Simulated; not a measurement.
Isolated molecules relaxed with PBE0-D4/def2-TZVP; ΔE leaves out vibrations. CCSD(T)/CBS adds triple-zeta CCSD(T) − MP2 to the extrapolated MP2 energy (def2 sets, frozen cores). This one scheme is used for every species. Functionals use def2-TZVPP.

`F[SiH]1BCO1` + HCl → `Cl[SiH]1BCO1` + H–F  (ligand exchange at the Si–F bond)

**Question.** Is it downhill or uphill in electronic energy at CCSD(T)/CBS, and by how much? (An estimate is asked.)

**Answer.** The calculation gave: Uphill: ΔE = +8.9 kcal/mol.

**Question.** What do these levels give: PBE-D4, r2SCAN, PBE0, HF/def2-TZVPP, CCSD(T)/def2-TZVPP, SCS-MP2/def2-QZVPP? (An estimate is asked.)

**Answer.** The calculation gave: PBE-D4 7.4, r2SCAN 9.6, PBE0 8.3, HF/def2-TZVPP 12.6, CCSD(T)/def2-TZVPP 9.9, SCS-MP2/def2-QZVPP 9.6 kcal/mol.

Largest T1 diagnostic among the species: 0.013.

The D4 term adds −1.5 kcal/mol with B3LYP and −0.8 kcal/mol with PBE0; it sums over pairs of atoms, weighted by their polarisabilities, and B3LYP, whose exchange is more repulsive, gets the larger term. In def2-TZVPP, CCSD(T) changes the Hartree–Fock value by −2.7 kcal/mol (the triples alone add −0.7 kcal/mol) and MP2 changes it by −4.1 kcal/mol.

B3LYP here is the variant with VWN-RPA as its local correlation; programs differ in this.

Wall-clock times of runs on species here (2 to 9 atoms): CCSD(T)/def2-QZVPP single point (2 runs), 0.75 to 0.95 s each on 2 threads; CCSD(T)/def2-TZVPP single point (4 runs), 0.25 to 88 s each on 2 to 4 threads. They ran on Arm Neoverse V1 or Intel Xeon 6975P-C (where recorded). Some hosts were shared with other jobs. The program was a development build.
